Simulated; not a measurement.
Values are calculated unless marked as measured or tabulated.
Neutral promethium, 61 electrons, occupied as [Kr] 4d10 4f5 5s1 5p6 6s2 7s1 (not the ground configuration).

Code: a radial shooting solver on a logarithmic mesh with Libxc functionals. Model: scalar-relativistic Kohn-Sham, PBE, spin-polarised, spherical densities, finite nucleus; open shells are filled with parallel spins first (spin-orbit coupling, left out, can overturn this in heavy ions); Fermi nuclear charge, rms radius 4.962 fm.

Energy parts (hartree):
part                       energy
total                 -10018.5393
kinetic                10684.4768
electron-nucleus      -24342.1536
Hartree                 3867.6458
exchange-correlation    -228.5083

Orbitals (lengths in bohr, moments of r in powers of bohr):
orbital,occ.,eigenvalue (hartree),<r^2>,<r^4>
1s up,1,-1654.693,0.0007317,1.417e-06
1s down,1,-1654.689,0.0007317,1.417e-06
2s up,1,-269.2926,0.01156,0.0002295
2s down,1,-269.2897,0.01156,0.0002295
2p up,3,-240.5353,0.009261,0.0001696
2p down,3,-240.5326,0.009260,0.0001696
3s up,1,-58.97439,0.07758,0.009093
3s down,1,-58.91692,0.07748,0.009068
3p up,3,-49.94248,0.07765,0.009508
3p down,3,-49.88521,0.07753,0.009476
3d up,5,-37.55470,0.06572,0.007728
3d down,5,-37.51006,0.06557,0.007689
4s up,1,-12.02849,0.3972,0.2296
4s down,1,-11.87992,0.3967,0.2289
4p up,3,-9.06683,0.4490,0.3017
4p down,3,-8.91704,0.4482,0.3006
4d up,5,-4.88299,0.5507,0.4946
4d down,5,-4.72997,0.5497,0.4939
4f up,5,-0.43788,1.263,4.384
4f down,0,-0.29209,1.442,6.585
5s up,1,-1.87888,2.242,7.370
5s down,0,-1.75374,2.319,7.949
5p up,3,-1.14318,3.014,13.86
5p down,3,-1.04373,3.180,15.60
6s up,1,-0.25455,15.31,354.5
6s down,1,-0.24003,16.31,401.7
6p up,0,-0.12584,27.39,1240
6p down,0,-0.11824,28.03,1220
7s up,1,-0.05440,98.96,13420

The highest occupied level is 7s up at -1.480 eV. The configuration is held as typed, so some empty levels lie below it. Spin moment in Bohr magnetons: 7. The density falls to 0.001 e/bohr^3 at r = 4.99 bohr. The electron density at the nucleus is 5.136e+05 e/bohr^3 (large components only). The spin density at the nucleus is 231.5 e/bohr^3 (1s 0.8, 2s -0.1, 3s -8.4, 4s -0.1, 5s 233.5, 6s 2.1, 7s 3.7).

Cost: the run behind this took 0.29 s of wall time on one thread (processor not recorded).
